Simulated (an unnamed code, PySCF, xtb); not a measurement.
Energy difference 3 R1 → 4 P1, each structure at its B3LYP-D3(BJ)/def2-TZVP stationary point, reached from a drawn start (curvature not checked).
P1: C3H6 (SMILES C1CC1), charge 0, multiplicity 1.
R1, C4H8 (SMILES C1CCC1) (charge 0, multiplicity 1):
```xyz
12

C      0.302     0.878    -0.568
C      1.041    -0.280     0.148
C     -0.315    -0.714     0.759
C     -1.028     0.116    -0.339
H      0.340     1.799     0.015
H      0.587     1.105    -1.595
H      1.414    -1.018    -0.564
H      1.848    -0.021     0.834
H     -0.531    -1.781     0.810
H     -0.465    -0.280     1.748
H     -1.289    -0.501    -1.200
H     -1.903     0.697    -0.049
```

```csv
level,reaction energy (kJ/mol),minus CCSD(T)/cc-pVTZ
GFN1-xTB,192.1,36.6
GFN2-xTB,196.9,41.4
SVWN5/def2-TZVPP,161.0,5.5
BLYP-D4/def2-TZVPP,132.5,-23.0
revPBE/def2-TZVPP,103.2,-52.3
r2SCAN-D3(BJ)/def2-TZVPP,124.0,-31.6
r2SCAN-D4/def2-TZVPP,123.6,-32.0
B3LYP/def2-TZVPP,113.5,-42.1
B3LYP-D3(BJ)/def2-TZVPP,136.2,-19.4
B3LYP-D4/def2-TZVPP,135.6,-20.0
BHLYP-D3(BJ)/def2-TZVPP,145.8,-9.8
M06-2X/def2-TZVPP,96.6,-58.9
CAM-B3LYP/def2-TZVPP,125.9,-29.7
CAM-B3LYP-D3(BJ)/def2-TZVPP,136.4,-19.2
wB97M-V/def2-TZVPP,142.2,-13.3
B2PLYP-D4/def2-TZVPP,138.0,-17.6
MP2/cc-pVDZ,170.9,15.3
MP2/cc-pVTZ,144.2,-11.4
SCS-MP2/cc-pVDZ,174.1,18.5
CCSD(T)/cc-pVTZ,155.6,0.0
```

 The comparison column counts from a level with limits of its own.

P less R. No zero-point or thermal terms.

Correlated levels freeze the cores.

Programs: unnamed code (Gaussian basis) for Hartree–Fock, density functionals and correlated methods; PySCF for M06-2X and the D3/D4 terms; xtb for the GFN methods. Each number belongs to the level named beside it.

The unnamed code is an electronic-structure program.
